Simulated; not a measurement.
Ionisation ladder of protactinium, from Pa to Pa6+. Each ion is in the ground configuration listed by NIST, and IE = E(next ion) - E(this ion). Method: scalar-relativistic Kohn-Sham, r2SCAN, spin-polarised, spherical densities, finite nucleus; open shells are filled with parallel spins first (spin-orbit coupling, left out, can overturn this in heavy ions); meta-GGA in the generalised Kohn-Sham scheme; Fermi nuclear charge, rms radius 5.6995 fm; computed with a radial shooting solver on a logarithmic mesh with Libxc functionals.

species     configuration  E (hartree)  IE, Delta-SCF (eV)  -e(HOMO) (eV)     HOMO  <r> HOMO (bohr)  IE, NIST (eV)       kind  error (eV)
Pa       [Rn] 5f2 6d1 7s2  -27193.8328               5.646          2.703    5f up             1.60            5.9  semi-emp.      -0.244
Pa+          [Rn] 5f2 7s2  -27193.6253              12.110          9.606  7s down             3.85           11.9  semi-emp.      +0.210
Pa2+         [Rn] 5f2 6d1  -27193.1803              17.921         14.261    6d up             2.76           18.6  semi-emp.      -0.679
Pa3+             [Rn] 5f2  -27192.5217              31.005         24.380    5f up             1.47           30.9  semi-emp.      +0.105
Pa4+             [Rn] 5f1  -27191.3823              45.013         37.760    5f up             1.38           44.3     theory      +0.713
Pa5+                 [Rn]  -27189.7281              76.490         70.517       6p             1.71             72     theory      +4.490
Pa6+             [Hg] 6p5  -27186.9171              88.546         82.568  6p down             1.68             85     theory      +3.446

Reference values: NIST Atomic Spectra Database (exp. = measured, semi-emp. = semi-empirical, theory = theoretical value adopted there). Errors are taken from the NIST values before rounding. The ionisation energy per charge of the ion left behind rises most, in proportion, at Pa5+ ([Rn]), from 9.003 to 12.748 eV. Against the entries that are not theoretical the mean signed error is -1.4 % and the largest -4.1 %. Open shells are spherical and high-spin; term and fine-structure splittings are not resolved. Spin-orbit splitting is averaged out at the scalar-relativistic level.

Cost: 8 timed runs behind this took 0.31 to 6 s of wall time each (median 0.39 s), on one thread (processor not recorded).
